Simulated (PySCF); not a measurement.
Input for PySCF:
```python
from pyscf import gto, scf

mol = gto.Mole()
mol.atom = '''
    C     1.43646973   -0.33192309    0.77233591
    Se    0.01776368    0.16430934   -0.42584659
    C    -1.49741081   -0.23176581    0.68859745
    H     1.39335021   -1.40350688    0.97191605
    H     2.39274490   -0.08971693    0.31358720
    H     1.33371012    0.20249750    1.71688143
    H    -1.44849712   -1.26424698    1.03489391
    H    -2.41075515   -0.07687321    0.11817061
    H    -1.49887155    0.42746234    1.55773464
'''
mol.basis = 'sto-3g'
mol.charge = 3
mol.spin = 1
mol.verbose = 4
mol.build()

mf = scf.UHF(mol)
mf.kernel()
```

Question: What does this run give for the HOMO energy, Mulliken (on the basis functions themselves) charges in atom order, nuclear repulsion energy?

Answer: 
| Item | Result |
|---|---|
| HOMO energy | -33.40 eV |
| Mulliken (on the basis functions themselves) charges in atom order | C1 -0.25, Se2 1.62, C3 -0.25, H4 0.32, H5 0.30, H6 0.32, H7 0.32, H8 0.30, H9 0.32 |
| nuclear repulsion energy | 188.1670 Eh |

These values belong to the state on which the SCF converged, which isn't shown to be the lowest.
